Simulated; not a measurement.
Values are calculated unless marked as measured or tabulated.
Task: Ionisation of neutral polonium, [Hg] 6p4, to [Hg] 6p3 as the strength of local exchange is varied. Code: a radial shooting solver on a logarithmic mesh with Libxc functionals. Model: non-relativistic Kohn-Sham, Slater X-alpha exchange (alpha = 2/3 is LDA exchange), no correlation, spin-polarised, spherical densities, point nucleus; open shells are filled with parallel spins first (spin-orbit coupling, left out, can overturn this in heavy ions); relativity is left out, which matters for an element this heavy.

| alpha | E(Po) (hartree) | exchange (hartree) | IE (eV) | -e of the level emptied (eV) | <r> of it (bohr) |
|---|---|---|---|---|---|
| 0.566 | -20608.3457 | -303.9983 | 6.533 | 3.453 (6p) | 3.038 |
| 0.652 | -20654.5890 | -350.9891 | 7.090 | 3.973 (6p) | 2.964 |
| 0.667 | -20662.6655 | -359.2067 | 7.189 | 4.067 (6p) | 2.952 |
| 0.755 | -20710.1123 | -407.5453 | 7.788 | 4.636 (6p) | 2.883 |
| 0.91 | -20793.9516 | -493.2215 | 8.904 | 5.713 (6p) | 2.771 |
| 0.989 | -20836.8141 | -537.1505 | 9.502 | 6.297 (6p) | 2.719 |
| 1.048 | -20868.8832 | -570.0735 | 9.961 | 6.748 (6p) | 2.682 |
| x | -20840.0731 | -540.4941 | 9.548 | 6.342 (6p) | 2.715 |

Which alpha was used in the last row?

Result: alpha = 0.995. NIST Atomic Spectra Database: 8.418 eV (measured). The Delta-SCF value meets it near alpha = 0.84. Relativity is left out here, which matters for elements this heavy. Open shells are spherical and high-spin; term and fine-structure splittings are not resolved.

Cost: 16 timed runs behind this took 0.29 to 0.33 s of wall time each (median 0.31 s), on one thread (processor not recorded).
